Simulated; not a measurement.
All-electron atom: Hs12+ in [Hg] 5f(5/2: 6, 7/2: 7) 6p(1/2: 2, 3/2: 1) (not the ground configuration). Method: Dirac Kohn-Sham, PBE, spin-unpolarised, spherical densities, finite nucleus; Fermi nuclear charge, rms radius 5.97 fm (estimated from 0.836 A^(1/3) + 0.57 fm); computed with a radial shooting solver on a logarithmic mesh with Libxc functionals.

Unscreened Slater integrals over Kohn-Sham orbitals (hartree). Large and small components are both included.

\begin{tabular}{lr}
integral & value \\ \hline
F0(6p3/2,6p3/2) & 0.74670 \\
F2(6p3/2,6p3/2) & 0.41385 \\
F0(6p3/2,5f7/2) & 0.86496 \\
F2(6p3/2,5f7/2) & 0.35914 \\
G2(6p3/2,5f7/2) & 0.16542 \\
G4(6p3/2,5f7/2) & 0.13589 \\
F0(6p3/2,5f5/2) & 0.86871 \\
F2(6p3/2,5f5/2) & 0.35458 \\
G2(6p3/2,5f5/2) & 0.15689 \\
G4(6p3/2,5f5/2) & 0.13005 \\
F0(6p3/2,6p1/2) & 0.79574 \\
G2(6p3/2,6p1/2) & 0.38736 \\
F0(5f7/2,5f7/2) & 1.1720 \\
F2(5f7/2,5f7/2) & 0.60212 \\
F4(5f7/2,5f7/2) & 0.40271 \\
F6(5f7/2,5f7/2) & 0.29968 \\
F0(5f7/2,5f5/2) & 1.1834 \\
F2(5f7/2,5f5/2) & 0.60739 \\
F4(5f7/2,5f5/2) & 0.40616 \\
G2(5f7/2,5f5/2) & 0.60575 \\
G4(5f7/2,5f5/2) & 0.40524 \\
G6(5f7/2,5f5/2) & 0.30160 \\
F0(5f7/2,6p1/2) & 0.96553 \\
G4(5f7/2,6p1/2) & 0.21345 \\
F0(5f5/2,5f5/2) & 1.1953 \\
F2(5f5/2,5f5/2) & 0.61331 \\
F4(5f5/2,5f5/2) & 0.41021 \\
F0(5f5/2,6p1/2) & 0.97088 \\
G2(5f5/2,6p1/2) & 0.26707 \\
F0(6p1/2,6p1/2) & 0.86398 \\
\end{tabular}

Cost: the calculation behind this took 0.21 s of wall time on one thread (processor not recorded).
